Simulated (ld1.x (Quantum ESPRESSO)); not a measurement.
# Which change was made? (At, TM)

astatine, norm-conserving Troullier–Martins (Kleinman–Bylander form), made with ld1.x (Quantum ESPRESSO) 7.5 (PBE, scalar-relativistic). Core [Xe] 4f14 5d10, reference 6s2 6p4 (charge +1). Waves: 6p (bound): rc 1.90 bohr; 6d channel at 0.1 Ry: rc 1.90 bohr; 6s (bound): rc 1.55 bohr. Local part: the s channel. Core correction: none.

Cutoffs, loose and tight: the cutoffs (Ry, on a coarse ladder) from which the occupation-weighted sum of valence levels, in a spherical-Bessel basis at the reference potential, stays within 10 and 1 mRy of its value at 400 Ry. They do not see the model core or the augmentation charge, which bear on the density cutoff. Test errors are all-electron minus pseudo excitation energies from the reference, over the configurations 6s2 6p5; 6s2 6p3; 6s2 6p2; 6s1 6p5; 6s2 6p1; 6s2 6p5.3; 6s1 6p6; variants that change the core or the reference have their own tests.

The base gives: outcome: generated; cutoff, loose: 55 Ry; cutoff, tight: 100 Ry; bound ghosts: d; largest test error (meV): -46.

Problem. After one change the result is: outcome: generated; cutoff, loose: 100 Ry; cutoff, tight: 160 Ry; bound ghosts: p, d; largest test error (meV): +71. Which change was it?
A. wave 6p (bound): rc 1.90 bohr becomes 6p (bound): rc 2.32 bohr
B. wave 6p (bound): rc 1.90 bohr becomes 6p (bound): rc 2.78 bohr
C. wave 6p (bound): rc 1.90 bohr becomes 6p (bound): rc 1.58 bohr

Solution. C. The others give: wave 6p (bound): rc 1.90 bohr becomes 6p (bound): rc 2.78 bohr → outcome: generated; cutoff, loose: 50 Ry; cutoff, tight: 100 Ry; bound ghosts: d; largest test error (meV): -96 | wave 6p (bound): rc 1.90 bohr becomes 6p (bound): rc 2.32 bohr → outcome: generated; cutoff, loose: 50 Ry; cutoff, tight: 100 Ry; bound ghosts: d; largest test error (meV): -34.

Timing: 4 timed runs behind this took 1.7 to 1.8 s of wall time each, on one thread (processor not recorded).
